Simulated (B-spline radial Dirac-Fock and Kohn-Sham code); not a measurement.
## Cross section and asymmetry of the 6p3/2 subshell of Cm⁶⁺

System: Cm⁶⁺ in the configuration 1s2 2s2 2p6 3s2 3p6 3d10 4s2 4p6 4d10 4f14 5s2 5p6 5d10 5f4 6s2 6p6. The computed 6p3/2 threshold is 94.96 eV; without correlation, outer thresholds are uncertain by 1 to 2 eV. With an open shell the threshold is an average over the terms of the final ion.

Model: a relativistic central-field model (Hartree-Slater potential of the initial state, Latter tail, multipole expansion of the photon field, Dirac-Fock thresholds). Program: a radial finite-basis atomic code. Interchannel coupling and autoionising resonances are not included, so magnitudes near threshold are approximate.

| kinetic energy (eV) | σ (Mb) | β |
| --- | --- | --- |
| 1.5 | 0.506 | 0.62 |
| 2.3 | 0.495 | 0.59 |
| 3.7 | 0.479 | 0.54 |
| 5.7 | 0.455 | 0.47 |
| 9.0 | 0.422 | 0.36 |
| 14.0 | 0.377 | 0.22 |
| 21.9 | 0.320 | 0.02 |
| 34.2 | 0.260 | -0.19 |
| 53.5 | 0.202 | -0.35 |
| 83.7 | 0.152 | -0.39 |
| 130.9 | 0.106 | -0.26 |
| 204.6 | 0.0691 | -0.03 |
| 319.9 | 0.0465 | 0.28 |

The cross section shows no minimum in this range. It is largest at the lowest energy, 0.506 Mb. β ranges from -0.39 (at 66.9 eV) to 0.62.
